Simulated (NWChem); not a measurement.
Molecule: Ga2H6; SMILES of its parts [GaH3].[GaH3]

```xyz
8

Ga     1.2965     0.0274     0.0035
Ga    -1.2965    -0.0274     0.0035
H     -0.0248     1.1815     0.0074
H      1.9530     0.0408     1.4137
H      1.9435     0.0408    -1.4112
H      0.0248    -1.1815     0.0074
H     -1.9530    -0.0408     1.4137
H     -1.9435    -0.0408    -1.4112
```
Atoms are numbered in this order, from 1.

All runs: NWChem. Pople sets run with spherical d functions. The geometry was optimised at PBE0/def2-SVP. Vzz is the largest principal value of the second derivative of the potential at the nucleus (NWChem prints the opposite sign); η is the asymmetry. Non-relativistic.

### Question
Order these runs by computing time, cheapest first, and give rough ratios: CAM-B3LYP/def2-TZVP; CAM-B3LYP/def2-SVP; B3LYP/def2-SVP.

### Answer
B3LYP/def2-SVP (1), CAM-B3LYP/def2-SVP (3), CAM-B3LYP/def2-TZVP (10). Ratios are rough, from one shared machine; the cheapest took around 17 core-seconds (rough). What differs between the cheapest and the dearest: Vzz Ga2 (a.u.) -1.857 → -2.236; η Ga2 0.59 → 0.76.
